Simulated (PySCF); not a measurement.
Excitations are Tamm–Dancoff values on a coarser integration grid. The basis has no diffuse functions, so Rydberg states are missing or too high.

Cartesian coordinates (Å):
```xyz
9

C     -1.1340    -0.1900     0.2348
Si     0.6806    -0.2923    -0.1754
O      1.5099     1.0673     0.2685
H     -1.6247     0.6189    -0.3136
H     -1.6390    -1.1231    -0.0321
H     -1.2864    -0.0166     1.3029
H      1.3232    -1.3947     0.5786
H      0.8316    -0.5419    -1.6380
H      1.3388     1.8725    -0.2259
```
Charge 0, multiplicity 1.

Question: Predict the T1 excitation (TDA), dipole moment and LUMO from PySCF with r2SCAN-D4/def2-TZVP.

Answer: 
- T1 excitation (TDA): 7.06 eV
- dipole moment: 1.72 D
- LUMO: 0.19 eV
